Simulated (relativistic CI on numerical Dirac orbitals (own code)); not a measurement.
Electric-dipole lines of Sg³³⁺

These numbers are calculated, not measured: Dirac-Coulomb-Breit CI, separate exchange-only KLI orbitals for each configuration, model QED (radiative potential, 1s self-energy scaled to tabulated hydrogen-like ionisation energies), unscaled Slater integrals (own radial code, finite nucleus).

Configuration list (outside the closed core [Kr] 4d10 4f14): 5s2.5p6.5d5, 5s2.5p6.5d4.5f, 5s2.5p5.5d6, 5s2.5p6.5d3.5f.6s, 5s2.5p6.5d4.6p, 5s2.5p6.5d3.6s.6p, 5s2.5p6.5d3.6s2, 5s2.5p6.5d2.5f.6s2, 5s2.5p6.5d2.6s2.6p, 5p6.5d7, 5p5.5d8. Double excitations out of closed p, d and f shells are left out; levels of such configurations are missing from the list, as are those of other unlisted configurations, and high levels can miss mixing partners.

```tsv
λ vac (Å)	Lower	Upper	A (s⁻¹)	gf	Branching (%)
52.171	5s2.5p6.5d5 2D_5/2 [1]	5s2.5p6.5d4.5f 2F°_7/2 [200]	1.33e+11	4.35e-01	46.1
52.777	5s2.5p6.5d5 2D_5/2 [1]	5s2.5p6.5d4.5f 2D°_5/2 [183]	6.95e+12	1.74e+01	99.9
52.906	5s2.5p6.5d5 2D_5/2 [1]	5s2.5p6.5d4.5f 4D°_7/2 [180]	5.96e+12	2.00e+01	99.5
52.985	5s2.5p6.5d5 2D_5/2 [1]	5s2.5p6.5d4.5f 4F°_3/2 [179]	2.26e+12	3.80e+00	96.5
53.047	5s2.5p6.5d5 2D_5/2 [1]	5s2.5p6.5d4.5f 2D°_3/2 [177]	3.64e+12	6.15e+00	99.0
63.138	5s2.5p6.5d5 4G_7/2 [3]	5s2.5p6.5d4.5f 2H°_9/2 [129]	1.12e+11	6.72e-01	38.0
63.164	5s2.5p6.5d5 6S_5/2 [2]	5s2.5p6.5d4.5f 4D°_7/2 [118]	2.05e+11	9.79e-01	37.5
64.106	5s2.5p6.5d5 2G_9/2 [6]	5s2.5p6.5d4.5f 4I°_11/2 [126]	2.11e+11	1.56e+00	76.4
64.215	5s2.5p6.5d5 2H_11/2 [5]	5s2.5p6.5d4.5f 4I°_9/2 [121]	1.30e+11	8.04e-01	36.8
64.264	5s2.5p6.5d5 6S_5/2 [2]	5s2.5p6.5d4.5f 4F°_5/2 [109]	1.17e+11	4.36e-01	30.9
64.275	5s2.5p6.5d5 6S_5/2 [2]	5s2.5p5.5d6 2F°_7/2 [108]	9.57e+10	4.74e-01	22.2
64.390	5s2.5p6.5d5 4D_3/2 [4]	5s2.5p6.5d4.5f 2F°_5/2 [119]	1.73e+11	6.44e-01	51.0
64.409	5s2.5p6.5d5 4G_7/2 [3]	5s2.5p6.5d4.5f 4D°_7/2 [118]	1.59e+11	7.90e-01	29.1
64.695	5s2.5p6.5d5 2F_7/2 [9]	5s2.5p6.5d4.5f 4F°_7/2 [130]	2.41e+11	1.21e+00	69.8
64.774	5s2.5p6.5d5 2H_11/2 [5]	5s2.5p6.5d4.5f 2K°_13/2 [117]	2.79e+11	2.45e+00	99.9
65.053	5s2.5p6.5d5 4G_7/2 [3]	5s2.5p6.5d4.5f 4G°_9/2 [115]	9.32e+10	5.91e-01	32.5
65.191	5s2.5p6.5d5 2G_9/2 [6]	5s2.5p6.5d4.5f 4D°_7/2 [118]	1.32e+11	6.72e-01	24.1
65.333	5s2.5p6.5d5 2H_11/2 [5]	5s2.5p6.5d4.5f 4G°_9/2 [115]	9.15e+10	5.85e-01	32.0
65.361	5s2.5p6.5d5 2H_11/2 [5]	5s2.5p6.5d4.5f 4H°_11/2 [114]	1.20e+11	9.21e-01	83.0
65.402	5s2.5p6.5d5 2D_5/2 [1]	5s2.5p6.5d4.5f 4G°_7/2 [48]	2.25e+11	1.15e+00	99.6
65.553	5s2.5p6.5d5 4G_7/2 [3]	5s2.5p6.5d4.5f 4F°_5/2 [109]	1.29e+11	4.99e-01	34.0
65.834	5s2.5p6.5d5 2H_11/2 [5]	5s2.5p6.5d4.5f 4G°_11/2 [110]	1.01e+11	7.91e-01	92.5
65.850	5s2.5p6.5d5 2G_9/2 [6]	5s2.5p6.5d4.5f 4G°_9/2 [115]	9.39e+10	6.11e-01	32.8
66.375	5s2.5p6.5d5 2G_9/2 [6]	5s2.5p5.5d6 2F°_7/2 [108]	2.76e+11	1.46e+00	64.1
66.512	5s2.5p6.5d5 2H_11/2 [5]	5s2.5p5.5d6 2G°_9/2 [105]	2.17e+11	1.44e+00	70.2
66.647	5s2.5p6.5d5 4G_7/2 [3]	5s2.5p5.5d6 4F°_7/2 [102]	1.01e+11	5.36e-01	40.0
66.954	5s2.5p6.5d5 6S_5/2 [2]	5s2.5p5.5d6 6P°_3/2 [87]	1.90e+11	5.10e-01	77.1
67.291	5s2.5p6.5d5 4G_7/2 [3]	5s2.5p5.5d6 4P°_5/2 [97]	1.61e+11	6.56e-01	60.7
67.630	5s2.5p6.5d5 2D_5/2 [1]	5s2.5p6.5d4.5f 4G°_5/2 [47]	2.76e+11	1.14e+00	96.7
67.975	5s2.5p6.5d5 2D_5/2 [1]	5s2.5p5.5d6 2P°_3/2 [46]	1.79e+11	4.96e-01	93.7
```

Terms are leading LS components. Brackets give the number of a level in order of energy, since labels repeat. The list gives strong lines, with weight on those to low levels, without lines whose two gauges differ by over a factor of 2.5, among the lowest 200 of 1569 levels, so that lines to higher ones, which can be the strongest, are missing. Levels whose partners in the same complex of configurations lie outside the list can be far off, and so can their lines. Rates are taken at the computed energies, electric ones in the length gauge.

At this charge energies of transitions that change n are usually good to better than 1 %, and those within a shell (Δn = 0) to a few per cent. Terms inside the open d or f shell come out 10 to 20 % too wide with unscaled integrals.

LS names give the leading component of a level, which can be under half, so a name can repeat, a term be missing and a line seem to break the LS rules.

The calculation behind this needed 2.1 s (wall time) on one thread of Arm Neoverse N1. The host was shared, so the time is rough.
